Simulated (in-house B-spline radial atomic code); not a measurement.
Radial electron density of the protactinium ion Pa⁺, [Rn] 5f2 7s2. Computed with a B-spline radial code for spherical atoms: scalar-relativistic (X2C) r2SCAN, spin-polarised, spherical fractional occupations, Fermi nucleus of rms radius 5.69952 fm.

One-electron X2C: radii and densities carry no picture-change correction, so inner-shell <1/r> comes out high (for 1s by about 2 % at Z = 33, 5 % at 54, 10 % at 75, 30 % at 118) and <r> low.

Columns: r (bohr), 4πr²n(r) (electrons per bohr), bar.

```
 0.00022    5.933 #
0.000278    7.975 ##
0.000351    10.62 ###
0.000444    14.08 ####
0.000562    18.56 #####
 0.00071    24.23 ######
0.000898    31.44 ########
 0.00114    40.57 ##########
 0.00144    51.48 #############
 0.00182    64.44 ################
  0.0023    79.24 ####################
  0.0029    95.13 ########################
 0.00367    111.4 ############################
 0.00464    125.8 ###############################
 0.00587    136.1 ##################################
 0.00742    139.9 ###################################
 0.00938    136.2 ##################################
  0.0119    126.4 ################################
   0.015    116.8 #############################
   0.019    115.5 #############################
   0.024    129.4 ################################
  0.0303    154.9 #######################################
  0.0383      176 ############################################
  0.0485    173.7 ###########################################
  0.0613    151.2 ######################################
  0.0775    139.4 ###################################
   0.098    157.3 #######################################
   0.124    170.4 ###########################################
   0.157    140.3 ###################################
   0.198    104.9 ##########################
   0.251    112.4 ############################
   0.317    120.6 ##############################
   0.401    85.81 #####################
   0.506    49.14 ############
    0.64    38.53 ##########
    0.81    31.67 ########
    1.02    20.09 #####
    1.29    12.47 ###
    1.64    8.513 ##
    2.07    4.898 #
    2.62    2.248 #
    3.31    1.157 
    4.18   0.6627 
    5.29   0.2677 
    6.69   0.0585 
    8.46 0.006005 
    10.7 0.0002486 
    13.5 4.114e-06
```

On this grid the curve has 4 maxima, near 0.00742, 0.0383, 0.124, 0.317 bohr.

The 7s down radial function P(r) = rR(r), positive near the nucleus:

| r (bohr) | P |
| --- | --- |
| 0.00022 | 0.01328 |
| 0.000351 | 0.01774 |
| 0.000562 | 0.02339 |
| 0.000898 | 0.03029 |
| 0.00144 | 0.03839 |
| 0.0023 | 0.04674 |
| 0.00367 | 0.0532 |
| 0.00587 | 0.0533 |
| 0.00938 | 0.03974 |
| 0.015 | 0.005412 |
| 0.024 | -0.04442 |
| 0.0383 | -0.07058 |
| 0.0613 | -0.01187 |
| 0.098 | 0.09106 |
| 0.157 | 0.02195 |
| 0.251 | -0.1357 |
| 0.401 | 0.06693 |
| 0.64 | 0.1525 |
| 1.02 | -0.244 |
| 1.64 | -0.1165 |
| 2.62 | 0.4637 |
| 4.18 | 0.5469 |
| 6.69 | 0.1764 |
| 10.7 | 0.0121 |

Run time: the run behind this took 0.63 s on one thread (processor not recorded).
